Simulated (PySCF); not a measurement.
Choosing a molecule for a target property.

Each SMILES stands for a single optimised conformer of the isolated species, non-relativistic unless stated; the electronic structure was computed with PySCF and density fitting.

The conformers computed, where there is a choice (atom-mapped SMILES and torsion angles):
- `[CH3:1][O:2][C@@H:3]1[C@@H:4]([F:5])[CH2:6][S@@:7]1=[O:8]`: C1–O2–C3–C4 176°
- `[CH3:1][CH2:2][NH:3][CH2:4][CH2:5][NH2:6]`: C1–C2–N3–C4 176°, C2–N3–C4–C5 79°, N3–C4–C5–N6 53°, H–N6–C5–C4 62°, H–N6–C5–C4 -55°
- `[CH3:1][CH2:2][CH:3]1[CH2:4][CH2:5]1`: C1–C2–C3–C4 -84°
- `[CH3:1][Si@H:2]([C:3]#[C:4][C:5]#[N:6])[SiH2:7][SiH3:8]`: C1–Si2–Si7–Si8 72°
- `[CH3:1][N:2]([CH3:3])[N:4]([CH3:5])[CH3:6]`: C1–N2–N4–C5 -83°
- `[CH3:1][C@H:2]([NH2:3])[CH2:4][CH2:5][NH2:6]`: C1–C2–C4–C5 -70°, C2–C4–C5–N6 -179°, H–N3–C2–C1 -62°, H–N3–C2–C1 57°, H–N6–C5–C4 180°, H–N6–C5–C4 61°

Question: Wanted: HOMO–LUMO gap above 7 eV (B3LYP/def2-SVPD) and smallest rotational constant above 2 GHz (GFN2-xTB), at GFN2-xTB geometries. Which candidate meets both?
A. `C(#C[Si@H]([SiH2][SiH3])C)C#N`
B. `CCNCCN`
C. `CCC1CC1`
D. `CN(C)N(C)C`
E. `C1=CN=NC=N1`
F. `C[C@@H]1CS(=O)(=O)[C@H]1F`
G. `CO[C@@H]1[C@@H](F)C[S@@]1=O`

Answer: C. Computed values:
```csv
species,HOMO–LUMO gap,smallest rotational constant
C1=CN=NC=N1,4.32 eV,3.244 GHz
C(#C[Si@H]([SiH2][SiH3])C)C#N,6.05 eV,0.474 GHz
CO[C@@H]1[C@@H](F)C[S@@]1=O,6.17 eV,1.052 GHz
CN(C)N(C)C,6.32 eV,2.615 GHz
CCNCCN,6.69 eV,1.620 GHz
C[C@@H]1CS(=O)(=O)[C@H]1F,8.22 eV,1.342 GHz
CCC1CC1,8.38 eV,2.839 GHz
```

Question: Wanted: dipole moment between 2 D and 4 D (B3LYP/def2-SVPD) and HOMO energy below -6.7 eV (B3LYP/def2-SVPD), at GFN2-xTB geometries. Which candidate meets both?
A. `C1C(CC)C1`
B. `C1=CN=NC=N1`
C. `C[C@H](N)CCN`
D. `C[Si@H](C#CC#N)[SiH2][SiH3]`
E. `CN(N(C)C)C`
F. `CCNCCN`

Answer: B. Computed values:
```
                    species  dipole moment  HOMO energy
                  C1C(CC)C1         0.10 D     -7.71 eV
                 CN(N(C)C)C         0.93 D     -5.90 eV
               C[C@H](N)CCN         1.27 D     -6.61 eV
                     CCNCCN         2.26 D     -6.34 eV
                C1=CN=NC=N1         2.62 D     -6.74 eV
C[Si@H](C#CC#N)[SiH2][SiH3]         4.90 D     -8.00 eV
```

Question: Wanted: lowest triplet excitation (Tamm–Dancoff) below 4.2 eV (TDA B3LYP/def2-SVPD) and static isotropic polarisability above 71 au (B3LYP/def2-SVPD), at GFN2-xTB geometries. Which candidate meets both?
A. `C[Si@H](C#CC#N)[SiH2][SiH3]`
B. `CCC1CC1`
C. `CCNCCN`
D. `C[C@@H]1CS(=O)(=O)[C@H]1F`
E. `CO[C@@H]1[C@@H](F)C[S@@]1=O`
F. `c1cnncn1`

Answer: A. Computed values:
```
                    species  lowest triplet excitation (Tamm–Dancoff)  static isotropic polarisability
                   c1cnncn1                                   2.24 eV                          51.3 au
C[Si@H](C#CC#N)[SiH2][SiH3]                                   3.96 eV                         144.9 au
CO[C@@H]1[C@@H](F)C[S@@]1=O                                   4.36 eV                          77.3 au
                     CCNCCN                                   5.57 eV                          70.1 au
  C[C@@H]1CS(=O)(=O)[C@H]1F                                   6.60 eV                          72.0 au
                    CCC1CC1                                   7.34 eV                          59.6 au
```

Question: Wanted: lowest singlet excitation between 5 eV and 5.6 eV (TDDFT B3LYP/def2-SVPD) and electronic spatial extent ⟨r²⟩ about the centre of nuclear charge below 1040 bohr² (B3LYP/def2-SVPD), at GFN2-xTB geometries. Which candidate meets both?
A. `C[C@@H]1CS(=O)(=O)[C@H]1F`
B. `C1=CN=NC=N1`
C. `CCNCCN`
D. `CO[C@@H]1[C@@H](F)C[S@@]1=O`
E. `C(#C[Si@H]([SiH2][SiH3])C)C#N`
F. `CN(C)N(C)C`
G. `CCC1CC1`

Answer: F. Computed values:
```
                      species  lowest singlet excitation  electronic spatial extent ⟨r²⟩ about the centre of nuclear charge
                  C1=CN=NC=N1                    2.93 eV                                                          386 bohr²
C(#C[Si@H]([SiH2][SiH3])C)C#N                    4.79 eV                                                         2376 bohr²
  CO[C@@H]1[C@@H](F)C[S@@]1=O                    5.06 eV                                                         1111 bohr²
                   CN(C)N(C)C                    5.45 eV                                                          644 bohr²
                       CCNCCN                    5.75 eV                                                          825 bohr²
    C[C@@H]1CS(=O)(=O)[C@H]1F                    7.08 eV                                                          972 bohr²
                      CCC1CC1                    7.46 eV                                                          507 bohr²
```

Time and hardware: 8 timed runs behind this (TDDFT B3LYP/def2-SVPD; inputs of 9 to 18 atoms) took 10 to 82 s of wall time each (median 43 s), on one thread of various AMD EPYC and Arm Neoverse processors (where recorded). Some hosts were shared with other jobs.
